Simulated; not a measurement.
Input (CCSD(T)/aug-cc-pVDZ):

Input:
```yaml
crystal:
  periodic: [false, false, false]
  atoms:
    - {symbol: C, position_ang: [1.96912325, -0.03377675, -0.12648979]}
    - {symbol: C, position_ang: [0.81105554, -0.26550758, 0.08309716]}
    - {symbol: C, position_ang: [-0.55304095, -0.56051566, 0.35014958]}
    - {symbol: O, position_ang: [-1.41501233, 0.60208093, -0.31443698]}
    - {symbol: H, position_ang: [3.00127502, 0.16506653, -0.31263349]}
    - {symbol: H, position_ang: [-0.82389562, -0.53569568, 1.40381369]}
    - {symbol: H, position_ang: [-0.94333264, -1.43526246, -0.16407876]}
    - {symbol: H, position_ang: [-0.95157021, 1.46230547, -0.28268748]}
    - {symbol: H, position_ang: [-2.32520489, 0.68573853, 0.03054012]}
basis:
  gaussian:
    orbitals: aug-cc-pVDZ
total_charge: 1
magnetization: {spin_polarized: false}
correlation: {method: ccsd_t, electrons: outside_noble_gas}
output: {forces: true}
```

End of the output:

```
cycle  10  -17.05851267 eV  change    1.2e-5 eV  update   1.1e-5
cycle  11  -17.05851474 eV  change   -2.1e-6 eV  update   4.3e-6
perturbative correction -0.64179045 eV, -0.0235853639 hartree
the calculation of the forces begins
Total energy: -5216.17666486 eV, -191.6909567819 hartree
Atom 0 at     1.969123    -0.033777    -0.126490 Å, force     2.641883     0.546618    -0.478369 eV/Å
Atom 1 at     0.811056    -0.265508     0.083097 Å, force    -2.053363    -0.341616     0.306567 eV/Å
Atom 2 at    -0.553041    -0.560516     0.350150 Å, force    -0.943128     0.081871     0.096502 eV/Å
Atom 3 at    -1.415012     0.602081    -0.314437 Å, force     0.144151    -0.219021    -0.198110 eV/Å
Atom 4 at     3.001275     0.165067    -0.312633 Å, force     0.531883     0.099189    -0.095524 eV/Å
Atom 5 at    -0.823896    -0.535696     1.403814 Å, force    -0.110496     0.022257     0.427618 eV/Å
Atom 6 at    -0.943333    -1.435262    -0.164079 Å, force    -0.178103    -0.337302    -0.230472 eV/Å
Atom 7 at    -0.951570     1.462305    -0.282687 Å, force    -0.002799     0.096074     0.083532 eV/Å
Atom 8 at    -2.325205     0.685739     0.030540 Å, force    -0.030029     0.051931     0.088257 eV/Å
Dipole moment:    -0.740415     0.359058     0.144951 e Å
```
